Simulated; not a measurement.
Problem. All-electron atom: Es80+ in [Ar] 3d1. All-electron calculation, non-relativistic Kohn-Sham, TPSS, spin-polarised, spherical densities, point nucleus; open shells are filled with parallel spins first (spin-orbit coupling, left out, can overturn this in heavy ions); meta-GGA in the generalised Kohn-Sham scheme; relativity is left out, which matters for an element this heavy. Program: a radial shooting solver on a logarithmic mesh with Libxc functionals. Some entries of the table are withheld. Estimate them.

| orbital | occ. | eigenvalue (eV) | <r> (bohr) | r(max) (bohr) |
|---|---|---|---|---|
| 1s up | 1 | -124021.0 | 0.01526 | 0.01014 |
| 1s down | 1 | -124020.9 | 0.01526 | 0.01014 |
| 2s up | 1 | -27355.57 | 0.06314 | 0.05450 |
| 2s down | 1 | -27346.06 | 0.06313 | 0.05449 |
| 2p up | 3 | -26800.92 | 0.05320 | (1) |
| 2p down | 3 | -26793.93 | 0.05318 | (2) |
| 3s up | 1 | -11199.33 | 0.1483 | (3) |
| 3s down | 1 | -11191.39 | 0.1484 | (4) |
| 3p up | 3 | -10971.93 | 0.1395 | 0.1319 |
| 3p down | 3 | -10962.52 | 0.1395 | 0.1320 |
| 3d up | 1 | -10612.11 | 0.1193 | 0.1014 |
| 3d down | 0 | -10598.95 | 0.1194 | 0.1014 |

Solution. 
(1) 2p up r(max) (bohr): 0.04214
(2) 2p down r(max) (bohr): 0.04213
(3) 3s up r(max) (bohr): 0.1416
(4) 3s down r(max) (bohr): 0.1416

Timing: the calculation behind this needed 0.09 s on one thread (processor not recorded).
